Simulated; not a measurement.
Reactions of CH7FO3Si2 (`CO[SiH2]O[SiH](O)F`).

Program: an electronic-structure code. Geometries: PBE0-D4/def2-TZVP. ΔE: electronic, gas phase. CCSD(T)/CBS is the MP2 limit (def2-TZVPP, def2-QZVPP) plus CCSD(T) − MP2 in def2-TZVPP, frozen cores. This one scheme is used for every species, atoms too. Functionals use def2-TZVPP. Open shells (•) are unrestricted, without spin–orbit coupling. Spin–orbit coupling would lower the free atoms: a little for C, F, O, Si. Bonds to Se are less sure, by a few kJ/mol each and by 10 to 20 or more in all where they break to atoms, as the def2 sets lack core-valence functions. Scalar relativity is left out up to krypton. One conformer a species, not always the lowest.

```json
{"reaction": "`CO[SiH2]O[SiH](O)F` + H₂S → `CO[SiH2]S` + `O[SiH](O)F`", "ωB97X-V (eV)": "0.72"}
{"reaction": "`CO[SiH2]O[SiH](O)F` + `C[Se]C` → `CO[SiH2][Se]C` + `CO[SiH](O)F`", "ωB97X-V (eV)": "1.20"}
{"reaction": "`CO[SiH2]O[SiH](O)F` + `[SiH3]S` → `CO[SiH2]S[SiH3]` + `O[SiH](O)F`", "ωB97X-V (eV)": "0.59"}
{"reaction": "`CO[SiH2]O[SiH](O)F` + CH₃OH → `CO[SiH2]OC` + `O[SiH](O)F`", "ωB97X-V (eV)": "0.19"}
{"reaction": "`CO[SiH2]O[SiH](O)F` → `C[O]`• + `O[SiH](F)O[SiH2]`•", "ωB97X-V (eV)": "5.30"}
{"reaction": "`CO[SiH2]O[SiH](O)F` + HCl → `O[SiH](F)O[SiH2]Cl` + CH₃OH", "ωB97X-V (eV)": "0.06"}
{"reaction": "`CO[SiH2]O[SiH](O)F` → C• + F• + 7 H• + 3 O• + 2 Si•", "ωB97X-V (eV)": "57.95"}
{"reaction": "`CO[SiH2]O[SiH](O)F` → `O[SiH](O)F` + `CO[SiH]`", "ωB97X-V (eV)": "3.30"}
{"reaction": "`CO[SiH2]O[SiH](O)F` + `C[BH][AlH2]` → `CO[SiH2][BH][AlH2]` + `CO[SiH](O)F`", "ωB97X-V (eV)": "2.44"}
{"reaction": "`CO[SiH2]O[SiH](O)F` + H₂O → `CO[SiH2]O[SiH](O)O` + H–F", "ωB97X-V (eV)": "0.47"}
```

(1) Give the CCSD(T)/CBS values in the same order. (Estimate.)

Largest T1 diagnostic: 0.019, for `C[O]`•.

Results:

(1) The program gave: 0.74, 1.25, 0.58, 0.21, 5.51, 0.07, 58.13, 3.24, 2.52, 0.46 eV.

Wall-clock times of runs on species here (2 to 15 atoms): PBE0-D4/def2-TZVPP single point (21 runs), 0.15 to 8.5 s each on 2 to 4 threads, plus one NVIDIA H100 GPU for 3 of the runs; PBE0-D4/def2-TZVP vibrational analysis (16 runs), 0.8 s to 3.7 min each on 2 to 4 threads, plus one NVIDIA H100 GPU for one of the runs. They ran on various AMD EPYC, Arm Neoverse and Intel Xeon processors (where recorded). Some hosts and some GPUs were shared, so the times are rough. The program was a development build.
